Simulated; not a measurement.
Stepwise reaction of `C#C[SiH](F)F` with methanol, as a gas-phase model of exchange steps in deposition or etching. ΔE in kJ/mol.

Program: an electronic-structure code. Geometries: PBE0-D4/def2-TZVP. ΔE: electronic, gas phase. CBS: MP2 limit from def2 TZ/QZ plus the TZ coupled-cluster correction, frozen cores. This one scheme is used for every species. Functionals use def2-TZVPP. B3LYP here is the variant with VWN-RPA as its local correlation; programs differ in this. Each species was taken in one conformer, which may not be the lowest.

```json
{"step": "1", "reaction": "`C#C[SiH](F)F` + CH₃OH → `C#C[SiH](F)OC` + H–F", "PBE-D4": "33.2", "B3LYP-D4": "33.5", "ωB97M-V": "34.4", "CCSD(T)/CBS": "31.8"}
{"step": "2", "reaction": "`C#C[SiH](F)OC` + CH₃OH → `C#C[SiH](OC)OC` + H–F", "PBE-D4": "41.8", "B3LYP-D4": "42.1", "ωB97M-V": "43.1", "CCSD(T)/CBS": "39.7"}
```

Task: By hand: ΔE of the 2 steps together at CCSD(T)/CBS.

Result: (31.8) + (39.7) = 71.5 kJ/mol, or 35.8 kJ/mol a step.

In ΔE each step is higher than the one before. All are uphill at CCSD(T)/CBS. PBE-D4 differs from CCSD(T)/CBS by 1.4 to 2.1 kJ/mol a step. Isolated molecules leave out the surface, adducts and barriers. Largest T1 diagnostic: 0.013.

Wall times of runs on species here: PBE0-D4/def2-TZVP vibrational analysis (4 runs), 1.2 s to 3.2 min each. They ran on 2 to 4 threads of Arm Neoverse V1 (where recorded). Some shared hosts; development build.
